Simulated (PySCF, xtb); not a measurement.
In(Cl)2(OH)(NH3) (Cl2H4InNO), SMILES N.[OH][In]([Cl])[Cl] (of its parts, which are bonded in the computed structure), neutral, multiplicity 1.

GFN2-xTB (xtb 6.7.1) at its own geometry gives an orbital gap of 3.86 eV and a dipole moment of 4.46 D.

Coordinates come from a B3LYP-D3(BJ)/def2-SVP optimisation. The structure was generated by enumeration; whether it is a known compound was not checked. The def2 effective core potentials stand for the cores of In; spin–orbit coupling is left out. The values are those of a single conformer.

Q: What does HF/def2-TZVP in PySCF give? (Estimate from the structure and the level; the computed values follow.)

A: gap 13.39 eV (levels -11.80 and 1.59 eV), dipole 4.63 D.
